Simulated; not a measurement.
The numbers below are computed, except where a source is named.
These are the eigenvalues of the occupied orbitals of an atom or ion with whole-number occupations (eV). Code: a radial shooting solver on a logarithmic mesh with Libxc functionals. Model: Dirac Kohn-Sham, PBE, spin-unpolarised, spherical densities, finite nucleus; Fermi nuclear charge, rms radius of each element as measured or else 0.836 A^(1/3) + 0.57 fm.

1s1/2: -133427.1
2s1/2: -29306.84
2p1/2: -28537.19
2p3/2: -23760.02
3s1/2: -10810.42
3p1/2: -10476.10
3p3/2: -9286.151
3d3/2: -8790.632
3d5/2: -8547.602

Which element is it, and in what charge state? The configuration may be excited. Open shells, if any, are shared by 2j + 1.

Answer. Z = 96, curium, charge +70: Cm70+ in [Ar] 3d8. The list shows which subshells hold electrons but not how many an open one holds; the 1s level, -4903.4 hartree, gives Z - s = 99.0 by -(Z - s)^2/2, which with screening and relativity narrows Z to a few neighbours, and the depths of the outer levels then fix element, charge and occupations together.

The calculation behind this took 0.08 s of wall time on one thread (processor not recorded).
